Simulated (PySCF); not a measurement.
Calculated elemental compositions, with the atomic weights C 12.011, P 30.974, Si 28.085, H 1.008, O 15.999, F 18.998, N 14.007, S 32.060, Au 196.967, Br 79.904.

(1) A compound of molar mass 144.23 g/mol holds 19.47 % silicon, 9.09 % hydrogen, 49.97 % carbon and 21.48 % phosphorus by mass. What is its formula?

(2) A compound of molar mass 126.09 g/mol holds 12.69 % oxygen, 15.07 % fluorine, 22.22 % nitrogen, 47.63 % carbon and 2.40 % hydrogen by mass. What is its formula?

(3) A compound of molar mass 150.19 g/mol holds 6.71 % hydrogen, 21.35 % sulfur, 39.99 % carbon and 31.96 % oxygen by mass. What is its formula?

(4) A compound of molar mass 304.88 g/mol holds 3.94 % carbon, 64.60 % gold, 5.25 % oxygen and 26.21 % bromine by mass. What is its formula?

## Answers

(1) Atoms of each element: Si 1.00, H 13.01, C 6.00, P 1.00. So C6H13PSi. One species with this formula is `CC(C)CP=C=C[SiH3]`.

(2) Per cent/100 × molar mass / atomic weight: O 1.00, F 1.00, N 2.00, C 5.00, H 3.00. So C5H3FN2O. One species with this formula is `Fc1cnnc(C=O)c1`.

(3) Dividing out the atomic weights: H 10.00, S 1.00, C 5.00, O 3.00. So C5H10O3S. One species with this formula is `C[C@@H]1C[C@@H](C)S(=O)(=O)O1`.

(4) Dividing out the atomic weights: C 1.00, Au 1.00, O 1.00, Br 1.00. So CAuBrO. One species with this formula is Au(CO)Br (`[O+]#[C-]->[Au][Br]`).

Time and hardware: 4 timed runs behind this (inputs of 4 to 21 atoms) needed 26 to 86 s of wall time each, on one thread of Arm Neoverse V1 or Arm Neoverse V2 (where recorded). Some hosts were shared, so the times are rough.
